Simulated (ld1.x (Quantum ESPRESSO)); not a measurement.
**Building the TM potential for Am (Z = 95) (LDA (PZ), scalar-relativistic).**

Am (Z = 95), norm-conserving Troullier–Martins (Kleinman–Bylander form), made with ld1.x (Quantum ESPRESSO) 7.5 (LDA (PZ), scalar-relativistic). Core [Rn], reference 5f7 6d0 7s1 7p1. Waves: 7p (bound): rc 4.20 bohr; 6d (bound, empty): rc 3.90 bohr; 5f (bound): rc 2.14 bohr; 7s (bound): rc 3.30 bohr. Local part: the s channel. Core correction: Bessel-smoothed model core inside 0.70 bohr.

**Question.** Estimate the cutoffs (Ry, on a coarse ladder) from which the occupation-weighted sum of valence levels, in a spherical-Bessel basis at the reference potential, stays within 10 and 1 mRy of its value at 400 Ry.

**Answer.** 80 Ry and 110 Ry.

**Question.** Does the potential have ghost states?

**Answer.** No extra level below or beside the all-electron valence levels (p, d, f, s tested).

**Question.** Which valence shell sets the plane-wave cutoff?

**Answer.** 5f: its level needs 80 Ry to come within 1 mRy, against 8 Ry for 7s.

**Question.** Tests: 5f7 6d0 7s2 7p0; 5f7 6d0 7s1 7p0; 5f7 6d0 7s0 7p0; 5f5 6d0 7s0 7p0; 5f8 6d0 7s0 7p0; 5f7 6d0 7s1.5 7p0; 5f7 6d0.5 7s1.5 7p0. Which has the largest error in its energy relative to the reference configuration, and how large is it?

**Answer.** 5f5 6d0 7s0 7p0, with -4064 meV (all-electron minus pseudo) on +75.80 eV.

Timing: the calculation behind this took 3.1 s of wall time on one thread (processor not recorded).
